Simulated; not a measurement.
Task: Name a neutral molecule of C, O and H with HOMO energy (PBE/def2-TZVPP) between -5.40 and -5.10 eV and LUMO energy (B3LYP/def2-TZVPP) between -1.30 and -1.00 eV (PBE0-D4/def2-TZVP geometry).

Result: `C=Cc1ccco1` (-5.23 eV, -1.08 eV); `Oc1ccc2ccccc2c1` (-5.15 eV, -1.28 eV). Other molecules can fit too; these were computed, each in one conformer that needn't be the lowest.

B3LYP here is the variant with VWN-RPA as its local correlation; programs differ in this.

Wall-clock time of a run on species here: PBE0-D4/def2-TZVP vibrational analysis, 2.4 min. It ran on one NVIDIA H100 GPU, with 3 threads (processor not recorded). Shared GPU; development build.
